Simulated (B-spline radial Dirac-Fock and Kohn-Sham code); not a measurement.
Core and valence levels of Th⁷⁺

System: the Th⁷⁺ ion, 1s2 2s2 2p6 3s2 3p6 3d10 4s2 4p6 4d10 4f14 5s2 5p6 5d10 6s2 6p3; nuclear rms radius 5.7848 fm (A = 232).

The run's input, task.json:

```json
{"items": [{
  "Z": 90,
  "q": 7,
  "cfg": [[1, 0, 2], [2, 0, 2], [2, 1, 6], [3, 0, 2], [3, 1, 6], [3, 2, 10], [4, 0, 2], [4, 1, 6], [4, 2, 10], [4, 3, 14], [5, 0, 2], [5, 1, 6], [5, 2, 10], [6, 0, 2], [6, 1, 3]],
  "A": 232,
  "rrms": 5.7848,
  "do": ["binding"]
}]}
```

Run with: `python xray_run.py task.json out`

Model: relaxed Dirac-Fock hole states (ΔSCF) with Breit and QED corrections and a finite nucleus. Program: a B-spline atomic structure program. Electron correlation is not included. Energies are counted from the vacuum level. Subshells whose hole state is unreliable or did not converge are left out.

All terms are in eV, carry their sign (relaxation lowers the binding energy) and add up to the binding energy; ⟨r⟩ is the mean radius of the orbital in the initial state.

| subshell | −ε (Koopmans) | relaxation | Gaunt | retardation | self-energy | vacuum polarisation | binding energy | ⟨r⟩ (bohr) |
| --- | --- | --- | --- | --- | --- | --- | --- | --- |
| K | 110515.1 | -99.08 | -491.73 | 47.30 | -312.33 | 75.53 | 109734.8 | 0.014 |
| L1 | 20720.4 | -57.92 | -58.94 | 4.52 | -50.25 | 11.66 | 20569.5 | 0.058 |
| L2 | 19940.8 | -63.66 | -99.80 | 9.73 | -3.83 | 1.24 | 19784.5 | 0.048 |
| L3 | 16503.6 | -57.94 | -63.98 | 15.03 | -4.52 | -0.36 | 16391.9 | 0.057 |
| M1 | 5333.5 | -31.14 | -11.44 | 0.85 | -11.78 | 2.71 | 5282.7 | 0.152 |
| M2 | 4980.5 | -32.74 | -19.54 | 1.57 | -1.18 | 0.31 | 4928.9 | 0.143 |
| M3 | 4184.8 | -29.58 | -12.05 | 3.00 | -1.17 | -0.11 | 4144.9 | 0.161 |
| M4 | 3624.7 | -33.19 | -8.67 | 0.83 | 0.79 | -0.13 | 3584.3 | 0.139 |
| M5 | 3462.7 | -32.15 | -6.03 | 0.91 | 0.37 | -0.12 | 3425.7 | 0.144 |
| N1 | 1444.1 | -12.49 | -2.53 | 0.19 | -3.08 | 0.72 | 1426.9 | 0.331 |
| N2 | 1285.0 | -12.74 | -4.45 | 0.34 | -0.23 | 0.07 | 1268.0 | 0.330 |
| N3 | 1077.3 | -11.02 | -2.44 | 0.70 | -0.24 | -0.04 | 1064.3 | 0.365 |
| N4 | 821.8 | -11.23 | -1.32 | 0.10 | 0.25 | -0.04 | 809.6 | 0.363 |
| N5 | 783.1 | -10.75 | -0.71 | 0.13 | 0.15 | -0.04 | 771.9 | 0.374 |
| N6 | 446.6 | -11.42 | 0.18 | -0.10 | 0.21 | -0.03 | 435.4 | 0.367 |
| N7 | 436.8 | -11.16 | 0.46 | -0.09 | 0.18 | -0.03 | 426.2 | 0.372 |
| O1 | 391.9 | -3.39 | -0.50 | 0.03 | -0.72 | 0.17 | 387.5 | 0.701 |
| O3 | 281.0 | -2.65 | -0.42 | 0.14 | -0.02 | -0.02 | 278.0 | 0.806 |
| O4 | 184.6 | -2.20 | -0.11 | 0.00 | 0.07 | -0.01 | 182.4 | 0.904 |
| O5 | 177.4 | -2.04 | 0.00 | 0.01 | 0.05 | -0.01 | 175.4 | 0.931 |
| P1 | 125.1 | -0.46 | -0.10 | 0.00 | -0.17 | 0.04 | 124.4 | 1.479 |
| P2,3 | 98.83 | -0.32 | -0.12 | 0.02 | 0.00 | 0.00 | 98.41 | 1.744 |

For the deepest level, K (1s), the Breit terms make up -0.405 % of the binding energy, QED -0.216 % and orbital relaxation -0.090 %.

Spin-orbit splittings: 2p 3392.6 eV, 3p 784.1 eV, 3d 158.6 eV, 4p 203.8 eV, 4d 37.70 eV, 4f 9.25 eV, 5d 6.95 eV.

Going to the tabulated ground configuration of the next ion removes an electron from P2,3 (6p), computed at 98.41 eV. NIST lists 95 ± 2.1 eV as the ionisation energy of this species (theoretical), -3.41 eV from the computed value. Where a p, d or f shell is open in either ion the computed value averages over both j values and all terms, while the table refers to the lowest levels; that difference holds spin-orbit splitting (largest in heavy or highly charged ions), term energies where several electrons share open shells, and correlation, and it can reach 10 % or more.
